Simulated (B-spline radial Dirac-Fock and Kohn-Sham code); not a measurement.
# Auger decay of the M5 hole in No⁺

System: nobelium as No⁺, configuration [Rn] 5f14 6d1 (not the ground configuration).

These are calculated numbers from a B-spline atomic structure program; the model is one-electron (LDA, Dirac) transition rates at Dirac-Fock energies. Kinetic energies are configuration averages from the vacuum level; the two-hole energies are estimated from single-hole states.

| transition | kinetic energy (eV) | width (meV) | share (%) |
| --- | --- | --- | --- |
| M5-N1N5 | 1520.4 | 137 | 3.0 |
| M5-N2N5 | 1726.6 | 136 | 3.0 |
| M5-N1N7 | 1966.7 | 85.2 | 1.8 |
| M5-N3N5 | 2154.4 | 188 | 4.1 |
| M5-N2N7 | 2173.9 | 61.1 | 1.3 |
| M5-N4N5 | 2474.6 | 275 | 6.0 |
| M5-N5N5 | 2549.9 | 298 | 6.5 |
| M5-N4N7 | 2922.5 | 171 | 3.7 |
| M5-N5N6 | 2977.0 | 268 | 5.8 |
| M5-N5N7 | 3000.1 | 436 | 9.4 |
| M5-N5O2 | 3231.0 | 34.1 | 0.7 |
| M5-N5O3 | 3342.3 | 47.7 | 1.0 |
| M5-N4O5 | 3415.8 | 38.0 | 0.8 |
| M5-N6N7 | 3424.1 | 792 | 17.2 |
| M5-N7N7 | 3445.9 | 537 | 11.7 |
| M5-N5O4 | 3473.1 | 57.5 | 1.2 |
| M5-N5O5 | 3490.3 | 104 | 2.3 |
| M5-N5O7 | 3640.3 | 48.7 | 1.1 |
| M5-N6O5 | 3919.0 | 34.7 | 0.8 |
| M5-N7O4 | 3922.4 | 32.6 | 0.7 |
| M5-N7O5 | 3939.4 | 70.2 | 1.5 |
| M5-N6O7 | 4069.3 | 68.0 | 1.5 |
| M5-N7O6 | 4087.0 | 86.3 | 1.9 |
| M5-N7O7 | 4089.8 | 105 | 2.3 |

The listed channels hold 89 % of the non-radiative rate. Summed by principal shells, of 4.61 eV in all: MNN 76.9 %, MNO 20.9 %, MOO 1.4 %, MNP 0.7 %.
